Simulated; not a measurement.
The multiplicity was assumed; other spin states weren't computed. def2 core potentials replace the inner electrons of Re, W.

B3LYP has the VWN-RPA correlation part, as in Gaussian. 

Cartesian coordinates (Å):
```xyz
25

Re     2.3334     0.0019     0.0018
W     -0.0275     2.3700     0.0027
W     -0.0274    -0.0027     2.3700
W     -2.3825    -0.0020    -0.0019
W     -0.0236    -2.3700    -0.0027
W     -0.0237     0.0027    -2.3700
O      1.8985     1.8401     0.0036
O      1.8986    -0.0005     1.8400
O      1.9016    -1.8369    -0.0006
O      1.9015     0.0036    -1.8370
O      0.0210     1.8755     1.8798
O     -1.8898     1.8863     0.0006
O      0.0239     1.8798    -1.8755
O     -1.8897    -0.0037     1.8864
O      0.0241    -1.8797     1.8755
O     -1.8866    -1.8895    -0.0036
O     -1.8867     0.0006    -1.8894
O      0.0270    -1.8755    -1.8797
O      4.0396     0.0033     0.0032
O      0.0082     4.0886     0.0046
O      0.0084    -0.0046     4.0885
O     -4.0990    -0.0034    -0.0032
O      0.0150    -4.0885    -0.0046
O      0.0148     0.0046    -4.0885
O      0.0208     0.0000     0.0000
```
Charge -1, spin multiplicity 1.

Problem. What total energy, HOMO–LUMO gap, LUMO and HOMO does B3LYP-D3(BJ)/def2-SVP // PBE-D3(BJ)/def2-SVP give?

Solution. 
```json
{
  "total_energy": "-1843.5414 Ha",
  "HOMO–LUMO gap": "4.14 eV",
  "LUMO": "-2.01 eV",
  "HOMO": "-6.14 eV"
}
```
